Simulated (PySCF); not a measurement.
**Where the electron goes**

Compound: Cu(acnac)(C2Me2), C9H14CuNO (singlet state).
Cartesian coordinates in Å at the PBE0-D3(BJ)/def2-SVP level; atoms count from 1:
```xyz
26
C9H14CuNO angstrom
Cu    -0.4906   -0.7165    0.0515
O      1.3098   -0.3241   -0.5925
C      1.8045    0.8415   -0.5491
C      3.2041    0.9846   -1.1045
C      1.1806    1.9926   -0.0469
C     -0.1202    2.0776    0.5041
C     -0.5620    3.4440    0.9667
N     -0.9446    1.0623    0.6261
H      3.2058    1.6435   -1.9869
H      3.8824    1.4311   -0.3616
H      3.5829   -0.0032   -1.3957
H      1.7561    2.9197   -0.0854
H      0.1524    3.8553    1.6959
H     -1.5581    3.4147    1.4317
H     -0.5953    4.1431    0.1168
H     -1.8284    1.3334    1.0462
C     -1.7761   -2.2110    0.2656
C     -3.1255   -2.1816    0.8408
C     -0.7327   -2.6376   -0.2768
C      0.2880   -3.4776   -0.9089
H     -3.7848   -1.5149    0.2641
H     -3.5725   -3.1884    0.8440
H     -3.1077   -1.8088    1.8762
H      0.0435   -4.5464   -0.8053
H      1.2765   -3.2884   -0.4660
H      0.3705   -3.2389   -1.9801
```

Computed, not measured: TDDFT CAM-B3LYP/def2-SVPD, vertical, gas phase, core orbitals frozen in the response (PySCF 2.14.0, density-fitted response routines).

Kohn–Sham orbitals with the atoms that hold most of them (Löwdin shares over 4%, at most four atoms; ? is withheld):

| orbital | ε (eV) | atoms |
| --- | --- | --- |
| HOMO-3 | -8.58 | Cu1 58%, C17 13%, C19 13% |
| HOMO-2 | -8.33 | Cu1 35%, C17 22%, C19 21%, C20 4% |
| HOMO-1 | -7.61 | ? |
| HOMO | -6.80 | C5 32%, N8 18%, O2 14%, C3 11% |
| LUMO | ? | ? |
| LUMO+1 | 0.85 | Cu1 36%, C18 12%, H16 6%, H23 5% |
| LUMO+2 | 1.24 | Cu1 29%, C20 12%, C19 10%, C17 8% |

Question: Which atoms hold the HOMO-1, and with what shares?

Answer: Cu1 (bonded to 2 C, N and O) 33%; O2 (bonded to C and Cu) 27%; N8 (bonded to C, Cu and H) 11%; C17 (bonded to 2 C and Cu) 4%.

Question: Which atoms hold the LUMO, and with what shares?

Answer: C6 (bonded to 2 C and N) 23%; C3 (bonded to 2 C and O) 19%; N8 (bonded to C, Cu and H) 16%; O2 (bonded to C and Cu) 14%. By element: carbon 43% or more, nitrogen 16%, oxygen 14%.

Question: What is the LUMO energy, and the HOMO–LUMO gap?

Answer: ε(LUMO) = 0.79 eV; the gap is 7.59 eV (0.2789 hartree).

Question: The HOMO–LUMO gap is 7.59 eV. Where does the response calculation put the lowest singlet, and from which orbitals?

Answer: S1 is at 4.63 eV (f = 0.198), 2.96 eV below the gap, made of HOMO→LUMO (94%). Without the coupling terms of the response equations the lowest excitation would equal the gap.

Question: One configuration dominates each of S1, S2 and S4. Which, and how do the shares of the two leading atoms of either orbital change from the occupied to the empty one?

Answer: 
- S1 (4.63 eV, f 0.198), HOMO→LUMO (94%): C5 32% → at most 14%, N8 18% → 16%, C6 at most 12% → 23%, C3 11% → 19%; the Löwdin share of copper is at most 12% in HOMO and at most 14% in LUMO
- S2 (4.72 eV, f 0.0006), HOMO-1→LUMO (92%): Cu1 33% → at most 14%, O2 27% → 14%, C6 at most 5% → 23%, C3 at most 5% → 19%; the Löwdin share of copper is 33% in HOMO-1 and at most 14% in LUMO
- S4 (5.19 eV, f 0.0005), HOMO→LUMO+1 (71%): C5 32% → at most 6%, N8 18% → at most 6%, Cu1 at most 12% → 36%, C18 at most 12% → 12%; the Löwdin share of copper is at most 12% in HOMO and 36% in LUMO+1

Timing: the TDDFT CAM-B3LYP/def2-SVPD run behind this (26 atoms in its input) needed 3.6 min of wall time on 2 threads of AMD EPYC 7R43, with a peak memory of 3.3 GiB. The host was shared with other jobs, which can slow a run.
